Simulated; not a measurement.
Reactions of C2H5FZn (`C[CH](F)[ZnH]`).

Computed with an electronic-structure code on PBE0-D4/def2-TZVP structures; ΔE is electronic, products minus reactants. CCSD(T)/CBS adds triple-zeta CCSD(T) − MP2 to the extrapolated MP2 energy (def2 sets, frozen cores). This one scheme is used for every species, atoms too. Functionals use def2-TZVPP. Open shells (•) are unrestricted, without spin–orbit coupling. Spin–orbit coupling would lower the free atoms: a little for C, F. Elements past krypton have def2 core potentials. For Ga, Te outer-core shells are correlated without core-valence functions, so the limit isn't a true one: a few kJ/mol of doubt a bond, and 10 to 20 or more in all where bonds break to atoms. Scalar relativity is left out up to krypton. Each species was taken in one conformer, which may not be the lowest.

| reaction | CCSD(T)/CBS(def2) (kJ/mol) |
| --- | --- |
| `C[CH](F)[ZnH]` + HCl → `C[CH](Cl)[ZnH]` + H–F | -44 |
| `C[CH](F)[ZnH]` + SiH₄ → `F[CH]([SiH3])[ZnH]` + CH₄ | -32 |
| `C[CH](F)[ZnH]` + CH₃SH → `CSC(C)F` + `[ZnH2]` | ? |
| `C[CH](F)[ZnH]` + H₂Te → `CC(F)[TeH]` + `[ZnH2]` | ? |
| `C[CH](F)[ZnH]` + `[SH][GaH2]` → `[ZnH][S][GaH2]` + `CCF` | -157 |
| `C[CH](F)[ZnH]` + H₂ → `F[CH2][ZnH]` + CH₄ | -59 |
| `C[CH](F)[ZnH]` → 2 C• + F• + 5 H• + Zn (atom) | 2934 |
| `C[CH](F)[ZnH]` + `C[SiH2]O` → `C[SiH2][O][ZnH]` + `CCF` | -125 |
| `C[CH](F)[ZnH]` + `N=CO` → `O/C=[N]/[ZnH]` + `CCF` | ? |
| `C[CH](F)[ZnH]` → `[CH2]` (triplet) + `F[CH2][ZnH]` | 444 |

Fill in the missing values. (An estimate is asked.)

The program gave: `C[CH](F)[ZnH]` + CH₃SH → `CSC(C)F` + `[ZnH2]`: -9.8 kJ/mol; `C[CH](F)[ZnH]` + H₂Te → `CC(F)[TeH]` + `[ZnH2]`: +1.3 kJ/mol; `C[CH](F)[ZnH]` + `N=CO` → `O/C=[N]/[ZnH]` + `CCF`: -73.8 kJ/mol.

Largest T1 diagnostic: 0.017, for Zn (atom).

Wall times of runs on species here (2 to 12 atoms): CCSD(T)/def2-TZVPP single point (14 runs), 0.1 s to 2.6 min each on 2 to 4 threads; PBE0-D4/def2-TZVP vibrational analysis (19 runs), 0.15 s to 2.3 min each on 2 to 4 threads, plus one NVIDIA H100 GPU for one of the runs. They ran on various AMD EPYC, Arm Neoverse and Intel Xeon processors (where recorded). Some hosts and some GPUs were shared, and the program was a development build.
